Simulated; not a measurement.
Ionisation ladder of thorium, from Th XXIII to Th XLIV. Each ion is in the ground configuration listed by NIST, and IE = E(next ion) - E(this ion). All-electron calculation, Dirac Kohn-Sham, PBE, spin-unpolarised, spherical densities, finite nucleus; open shells fill j = l - 1/2 first; Fermi nuclear charge, rms radius 5.7848 fm. Program: a radial shooting solver on a logarithmic mesh with Libxc functionals.

species              configuration  E (hartree)  IE, Delta-SCF (eV)  -e(HOMO) (eV)   HOMO  IE, NIST (eV)    kind  error (eV)
Th XXIII                 [Xe] 4f14  -26345.7525              633.24         617.95  5p3/2            650  theory       -16.8
Th XXIV     [Kr] 4d10 4f14 5s2 5p5  -26322.4814              664.00         648.58  5p3/2            680  theory       -16.0
Th XXV      [Kr] 4d10 4f14 5s2 5p4  -26298.0798              695.02         679.47  5p3/2            720  theory       -25.0
Th XXVI     [Kr] 4d10 4f14 5s2 5p3  -26272.5382              726.29         710.62  5p3/2            750  theory       -23.7
Th XXVII    [Kr] 4d10 4f14 5s2 5p2  -26245.8474              820.09         803.01  5p1/2            830  theory        -9.9
Th XXVIII   [Kr] 4d10 4f14 5s2 5p1  -26215.7098              854.42         837.21  5p1/2            870  theory       -15.6
Th XXIX         [Kr] 4d10 4f14 5s2  -26184.3104              952.16         934.41  5s1/2            970  theory       -17.8
Th XXX          [Kr] 4d10 4f14 5s1  -26149.3191              987.86         969.96  5s1/2           1010  theory       -22.1
Th XXXI             [Kr] 4d10 4f14  -26113.0158              1152.9         1123.0  4f7/2           1090  theory       +62.9
Th XXXII            [Kr] 4d10 4f13  -26070.6462              1213.6         1183.1  4f7/2           1160  theory       +53.6
Th XXXIII           [Kr] 4d10 4f12  -26026.0472              1275.4         1244.3  4f7/2           1240  theory       +35.4
Th XXXIV            [Kr] 4d10 4f11  -25979.1779              1338.3         1306.6  4f7/2           1310  theory       +28.3
Th XXXV             [Kr] 4d10 4f10  -25929.9979              1402.2         1370.1  4f7/2           1380  theory       +22.2
Th XXXVI             [Kr] 4d10 4f9  -25878.4673              1467.3         1434.6  4f7/2           1460  theory        +7.3
Th XXXVII            [Kr] 4d10 4f8  -25824.5464              1533.4         1500.1  4f7/2           1530  theory        +3.4
Th XXXVIII           [Kr] 4d10 4f7  -25768.1963              1600.5         1566.8  4f7/2           1600  theory        +0.5
Th XXXIX             [Kr] 4d10 4f6  -25709.3783              1681.8         1647.2  4f5/2           1680  theory        +1.8
Th XL                [Kr] 4d10 4f5  -25647.5724              1751.7         1716.6  4f5/2           1760  theory        -8.3
Th XLI               [Kr] 4d10 4f4  -25583.1985              1822.6         1787.0  4f5/2           1830  theory        -7.4
Th XLII              [Kr] 4d10 4f3  -25516.2184              1894.6         1858.4  4f5/2           1910  theory       -15.4
Th XLIII             [Kr] 4d10 4f2  -25446.5942              1967.5         1930.9  4f5/2           1980  theory       -12.5
Th XLIV              [Kr] 4d10 4f1  -25374.2885              2041.5         2004.4  4f5/2           2060  theory       -18.5

Reference values: NIST Atomic Spectra Database (exp. = measured, semi-emp. = semi-empirical, theory = theoretical value adopted there). The ionisation energy per charge of the ion left behind rises most, in proportion, at Th XXXI ([Kr] 4d10 4f14), from 32.929 to 37.191 eV. Spin polarisation and multiplet splitting are left out, so open shells lie too high by an amount that depends on their filling.

Beside tabulated values, note that spin-unpolarised runs miss the spin-polarisation part of the exchange energy of open shells.

Cost: 23 timed runs behind this needed 0.09 to 0.13 s of wall time each (median 0.11 s), on one thread (processor not recorded).
